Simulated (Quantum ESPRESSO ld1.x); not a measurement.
The thorium ion Th2.5+, 87.5 electrons, occupied as [Rn] 5f1 6d(3/2: 0.5, 5/2: 0) (fractional occupations, a model configuration). All-electron calculation, Dirac Kohn-Sham, PBEsol, spin-unpolarised, spherical densities, point nucleus; open shells fill j = l - 1/2 first. Program: ld1.x of Quantum ESPRESSO 7.5.

Normalised radial functions P(r) = r R(r) (large component), r in bohr:

```
   r/bohr * 6p1/2, o 6d3/2, + 5f7/2 (the largest magnitude, 0.894, reaches the edge; | marks zero, & curves that meet)
 0.001032                             &
 0.001202                             &
 0.001399                             &
 0.001642                             &
 0.001912                             &*
 0.002225                             &*
 0.002591                             &*
  0.00304                             &*
 0.003539                             &*
  0.00412                             &*
 0.004797                             &*
 0.005629                             & *
 0.006553                             & *
 0.007629                             & *
 0.008881                             &  *
  0.01042                             &  *
  0.01213                             &  *
  0.01413                             &   *
  0.01644                             &   *
  0.01914                             &    *
  0.02246                             +o   *
  0.02615                             +o   *
  0.03045                             +o   *
  0.03544                             + o *
  0.04159                             + o*
  0.04842                             |& o
  0.05637                            *|+ o
  0.06562                          *  |+  o
  0.07701                        *    | + o
  0.08965                       *     |  +o
   0.1044                      *      |   &
   0.1215                       *     |  o +
   0.1426                          *  |o     +
    0.166                            o|*       +
   0.1932                          o  |    *    +
    0.225                        o    |        * +
    0.264                       o     |         *+
   0.3073                       o     |      *  +
   0.3578                         o   | *     +
   0.4165                        *    o   +
   0.4849                  *        + |   o
    0.569              *      +       |      o
   0.6624                &            |         o
   0.7712           +          *      |         o
   0.8978       +                     |  *   o
    1.054     +                       | o           *
    1.227    +                    o   |                     *
    1.428     +             o         |                          *
    1.662        +    o               |                          *
    1.951         o +                 |                       *
    2.271        o     +              |                 *
    2.644         o       +           |           *
    3.078           o        +        |      *
    3.612               o       +     |   *
    4.205                   o     +   | *
    4.895                       o   + |*
    5.698                          o +*
    6.687                           o &
    7.785                            o&
    9.063                             &
```

6p1/2: eigenvalue -43.865 eV, 4 radial nodes at r = 0.0543, 0.160, 0.375, 0.860 bohr, <r> = 1.73 bohr, 90 % of the charge inside 2.48 bohr. 6d3/2: eigenvalue -17.780 eV, 3 radial nodes at r = 0.157, 0.424, 1.11 bohr, <r> = 2.70 bohr, 90 % of the charge inside 3.98 bohr. 5f7/2 (empty): eigenvalue -17.556 eV, 1 radial node at r = 0.465 bohr, <r> = 1.64 bohr, 90 % of the charge inside 2.67 bohr.

Time and hardware: the run behind this took 0.97 s on one thread of Intel Xeon at 2.6 GHz. The host was shared with other jobs, which can slow a run.
